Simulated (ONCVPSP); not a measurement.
# Building the ONCV potential for cadmium (PBEsol, scalar-relativistic).

```json
{
 "Element": "Cd",
 "Generator": "ONCVPSP 4.0.1",
 "Type": "optimised norm-conserving Vanderbilt (ONCV)",
 "Functional": "PBEsol",
 "Relativity": "scalar-relativistic",
 "Frozen core": "[Ar] 3d10",
 "Valence charge": "20",
 "Reference configuration": "4s2 4p6 4d10 (charge +2)",
 "Partial waves": "4s: rc 0.85 bohr, ncon 5, nbas 8, qcut 6.9 1/bohr, 2 projectors, debl 2.4 Ha; 4p: rc 0.95 bohr, ncon 4, nbas 7, qcut 7.7 1/bohr, 2 projectors, debl 3.5 Ha; 4d: rc 1.70 bohr, ncon 4, nbas 9, qcut 7.7 1/bohr, 2 projectors, debl 0.4 Ha",
 "Local potential": "polynomial inside 0.65 bohr (lpopt 2, dvloc0 6 Ha)",
 "Core correction": "none"
}
```

In the s channel the program set the typed energies aside and used -4.583, 0.250 Ha. In the d channel the program set the typed energies aside and used -1.119, 0.250 Ha.

What the tests gave:

```json
{
 "Cutoffs needed": "140 Ha and 226 Ha (the cutoffs (Ha) at which the residual kinetic energy of the hardest occupied pseudo-wave falls to 1 and 0.1 mHa per electron)",
 "Ghost test": "no bound ghost flagged; GHOST(+) flagged for s at 233.6 eV",
 "Largest excitation error": "-97 meV (all-electron minus pseudo) for 4s1 4p6 4d10 5s2, out of 4 test configurations"
}
```

Generation and tests took about 4.3 s on one core of a shared server CPU.
